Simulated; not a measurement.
The numbers below are computed, except where a source is named.
Tm0.5+, 68.5 electrons, occupied as [Xe] 4f10.5 5d2 6s2 (fractional occupations, a model configuration).

Level of theory: Dirac Kohn-Sham, PBE, spin-unpolarised, spherical densities, point nucleus; open shells are shared between the two j in proportion to 2j + 1 (a radial shooting solver on a logarithmic mesh with Libxc functionals).

Energy parts (Ry):
| part | energy |
|---|---|
| total | -27162.4479 |
| kinetic | 30085.6140 |
| electron-nucleus | -67229.8283 |
| Hartree | 10553.1442 |
| exchange-correlation | -571.3778 |

Orbitals (lengths in bohr, moments of r in powers of bohr):
1s1/2: occ. 2; eigenvalue (Ry) -4354.191; <r^4> 8.076e-07; small-component weight 6.69e-02
2s1/2: occ. 2; eigenvalue (Ry) -735.6562; <r^4> 0.0001243; small-component weight 1.50e-02
2p1/2: occ. 2; eigenvalue (Ry) -701.1806; <r^4> 0.00007592; small-component weight 1.50e-02
2p3/2: occ. 4; eigenvalue (Ry) -629.1455; <r^4> 0.0001047; small-component weight 1.38e-02
3s1/2: occ. 2; eigenvalue (Ry) -166.8594; <r^4> 0.004694; small-component weight 4.84e-03
3p1/2: occ. 2; eigenvalue (Ry) -151.7075; <r^4> 0.004202; small-component weight 4.78e-03
3p3/2: occ. 4; eigenvalue (Ry) -136.5015; <r^4> 0.005337; small-component weight 4.42e-03
3d3/2: occ. 4; eigenvalue (Ry) -110.6790; <r^4> 0.003730; small-component weight 4.30e-03
3d5/2: occ. 6; eigenvalue (Ry) -107.3581; <r^4> 0.004015; small-component weight 4.20e-03
4s1/2: occ. 2; eigenvalue (Ry) -34.33474; <r^4> 0.1126; small-component weight 1.57e-03
4p1/2: occ. 2; eigenvalue (Ry) -28.23562; <r^4> 0.1254; small-component weight 1.49e-03
4p3/2: occ. 4; eigenvalue (Ry) -24.77139; <r^4> 0.1592; small-component weight 1.35e-03
4d3/2: occ. 4; eigenvalue (Ry) -14.73223; <r^4> 0.2145; small-component weight 1.17e-03
4d5/2: occ. 6; eigenvalue (Ry) -14.09629; <r^4> 0.2316; small-component weight 1.14e-03
5s1/2: occ. 2; eigenvalue (Ry) -4.98500; <r^4> 3.690; small-component weight 3.44e-04
5p1/2: occ. 2; eigenvalue (Ry) -3.23719; <r^4> 5.943; small-component weight 2.79e-04
5p3/2: occ. 4; eigenvalue (Ry) -2.74478; <r^4> 7.997; small-component weight 2.44e-04
4f5/2: occ. 4.5; eigenvalue (Ry) -1.86975; <r^4> 0.9759; small-component weight 7.53e-04
4f7/2: occ. 6; eigenvalue (Ry) -1.76859; <r^4> 1.049; small-component weight 7.38e-04
6s1/2: occ. 2; eigenvalue (Ry) -0.59828; <r^4> 243.8; small-component weight 4.42e-05
5d3/2: occ. 0.8; eigenvalue (Ry) -0.56646; <r^4> 65.68; small-component weight 1.04e-04
5d5/2: occ. 1.2; eigenvalue (Ry) -0.52893; <r^4> 75.72; small-component weight 9.76e-05

The highest occupied level is 5d5/2 at -7.196 eV. The density falls to 0.001 e/bohr^3 at r = 4.81 bohr. Summed over all electrons, <r^2> = 67.18 bohr^2, which gives a Langevin (diamagnetic) susceptibility term of -53.2 x 10^-6 cm^3/mol.

Run on one thread of a shared host, so times are rough (Arm Neoverse N1): 0.25 s of CPU time, 0.26 s wall, 15 iterations on 2695 mesh points.
